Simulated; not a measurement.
Saddle point of CH10FNSi, closed shell (CH₆Si ([CH3][SiH3]) + NH₃ + HF → SiH₃F ([F][SiH3]) + CH₄ + NH₃; bonds formed: Si1–F9, C2–H8; bonds broken: Si1–C2, H8–F9), PBE0-D4/def2-TZVP structure:

```json
{"atom": "Si1", "x (Å)": "-0.3602", "y (Å)": "-0.1359", "z (Å)": "-0.1716"}
{"atom": "C2", "x (Å)": "-0.0726", "y (Å)": "-0.4637", "z (Å)": "1.9121"}
{"atom": "H3", "x (Å)": "0.5096", "y (Å)": "-1.3079", "z (Å)": "-0.4892"}
{"atom": "H4", "x (Å)": "-1.7185", "y (Å)": "-0.7279", "z (Å)": "-0.4430"}
{"atom": "H5", "x (Å)": "-0.7370", "y (Å)": "1.2853", "z (Å)": "0.0928"}
{"atom": "H6", "x (Å)": "0.9754", "y (Å)": "0.9109", "z (Å)": "-1.9573"}
{"atom": "N7", "x (Å)": "0.0557", "y (Å)": "0.4904", "z (Å)": "-2.0693"}
{"atom": "H8", "x (Å)": "0.8997", "y (Å)": "0.1709", "z (Å)": "1.1625"}
{"atom": "F9", "x (Å)": "1.5870", "y (Å)": "0.6797", "z (Å)": "0.3633"}
{"atom": "H10", "x (Å)": "-0.1743", "y (Å)": "0.3349", "z (Å)": "2.6506"}
{"atom": "H11", "x (Å)": "0.5673", "y (Å)": "-1.2656", "z (Å)": "2.2870"}
{"atom": "H12", "x (Å)": "-1.0736", "y (Å)": "-0.9035", "z (Å)": "1.8172"}
{"atom": "H13", "x (Å)": "0.1252", "y (Å)": "-0.2656", "z (Å)": "-2.7414"}
{"atom": "H14", "x (Å)": "-0.5838", "y (Å)": "1.1980", "z (Å)": "-2.4136"}
```

Energies are electronic, without zero-point energy. Barriers and step energies count from the start structure reached by relaxing down the imaginary mode; all methods use the PBE0-D4 structures, on which another method's saddle can fall below an end. Program: an electronic-structure code. Basis: def2-TZVPP, with def2-QZVPP for the basis limit. Cores are frozen in the correlated methods. B3LYP uses VWN-RPA correlation. Extrapolation: Hartree–Fock as exp(−7.88 √X), correlation as X^−2.97.

| method | barrier (eV) | step energy (eV) |
| --- | --- | --- |
| SPW92 | 1.346 | -0.520 |
| PBE-D4 | ? | -0.688 |
| BLYP-D4 | 1.989 | -0.858 |
| r2SCAN-D4 | 1.805 | -0.854 |
| B97M-V | 1.977 | -0.955 |
| PBE0-D4 | 1.894 | -0.741 |
| B3LYP-D4 | 2.089 | -0.885 |
| r2SCAN0-D4 | ? | -0.859 |
| BHLYP-D4 | 2.259 | -0.972 |
| CAM-B3LYP-D4 | 2.085 | -0.892 |
| wB97X-V | 2.011 | -0.877 |
| wB97M-V | 1.936 | -0.896 |
| B2PLYP | 2.122 | -0.917 |
| PBE-QIDH | 1.983 | -0.828 |
| RPA on PBE | ? | -0.941 |
| HF | 2.858 | -1.195 |
| MP2 | 2.004 | -0.887 |
| CCSD | 2.212 | -0.937 |
| CCSD(T) | 2.090 | -0.896 |

Q: Fill in the withheld barriers. (An estimate is asked for; the value comes from the calculation.)

A: The calculation gives: PBE-D4 1.743; RPA on PBE 2.072; r2SCAN0-D4 1.926 eV. Each is the energy of the saddle less that of the start structure, by the same method.

For comparison, the barrier by CCSD(T) at an estimated basis limit (MP2 extrapolated from triple and quadruple zeta, plus CCSD(T) − MP2 in triple zeta) is 2.065 eV.

No T1 diagnostic of these runs exceeds 0.011. The start structure is not quite a true minimum (one mode of 37i cm⁻¹).

Labels in which every atom is bracketed show which atoms are joined, not bond orders.

For scale, one of the runs: CCSD(T)/def2-TZVPP, 275 basis functions, launched by `dft run in.yaml --threads 8 --pin off --events-out ev --progress --plain --max-ram 19148MiB`. Time: 5.4 min of wall clock on 8 CPU threads of an AMD EPYC; the host was shared. Peak host memory: 7.7 GiB.
